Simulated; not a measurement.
The structure below was handed to an optimiser as a first guess. SnHF, start shape: bent 150.

```xyz
3

Sn     0.0860     0.0000    -0.3243
H      1.7723     0.0000     0.1276
F     -1.8583     0.0000     0.1967
```
Charge 0, spin multiplicity 1.

Calculation: PBE/def2-TZVP with def2 ECPs, restricted.

After 8 energy evaluations the energy has fallen by 144.9 kJ/mol and the intended bonds are there, in a shape that is bent, 94°. The end point (Cs): minimum.

Final distances Sn1–H2 1.807 Å, Sn1–F3 1.973 Å; angles at Sn1 94°.

Bonds are judged by distance (1.2 times the sum of covalent radii, 1.32 for bridging hydrogen, 1.5 where pieces are held stiffly; atoms across a flat four-ring of two O, N, S or halogen bridges, and doubly bridged s-block atoms, are not joined).
